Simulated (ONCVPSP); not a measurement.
**Fr, ONCV: configuration errors across variants**

francium (Fr), optimised norm-conserving Vanderbilt (ONCV), made with ONCVPSP 4.0.1 (PBE, scalar-relativistic). Core [Xe] 4f14 5d10, reference 6s2 6p6 7s1. Waves: 6s+7s: rc 2.85 bohr, ncon 4, nbas 9, qcut 3.9 1/bohr, 2 projectors; 6p: rc 3.15 bohr, ncon 4, nbas 7, qcut 3.6 1/bohr, 1 projector; d scattering state at 0.18 Ha: rc 2.80 bohr, ncon 4, nbas 7, qcut 3.2 1/bohr, 2 projectors, debl 1 Ha. Local part: polynomial inside 2.00 bohr (lpopt 2, dvloc0 -1 Ha). Core correction: polynomial model core, fcfact 0.75.

All-electron excitation energies from the reference (eV): (1) 6s2 6p6 7s0 4.035; (2) 6s2 6p6 7s0.5 1.534; (3) 6s2 6p6 7s0 7p1 1.607; (4) 6s2 6p5 7s1 16.277.

Errors AE − PS in meV (a dash: test not solved or not reliable):

| change | (1) | (2) | (3) | (4) | bound ghosts | GHOST(+) flags above zero |
| --- | --- | --- | --- | --- | --- | --- |
| base | -0.5 | -0.2 | +19 | -15 | none | s |
| d: debl 0.65 | -0.5 | -0.2 | +19 | -15 | none | s |
| d: qcut 3.9 | -0.5 | -0.2 | +19 | -15 | none | s |
| d: rc 2.38 | -0.5 | -0.2 | +19 | -15 | none | s |
| local potential polynomial inside 2.00 bohr (lpopt 2, dvloc0 5 Ha) | -0.6 | -0.2 | +9.4 | -23 | none | d |
| core correction polynomial model core, fcfact 0.36 | -0.5 | -0.2 | +19 | -15 | none | s |
| d: nproj 0; local potential the d channel | -0.6 | -0.2 | +11 | -23 | none | none |
| s: qcut 4.9; p: qcut 4.5; d: qcut 4 | -0.4 | -0.1 | +16 | -14 | none | none |

Task: Give the same row for: s: qcut 5.6.

Result: -0.3, -0.1, +19, -16; bound ghosts: none; GHOST(+) flags above zero: s.

Run times: 9 timed runs behind this needed 4.4 to 5.4 s of wall time each (median 4.7 s), on one thread (processor not recorded).
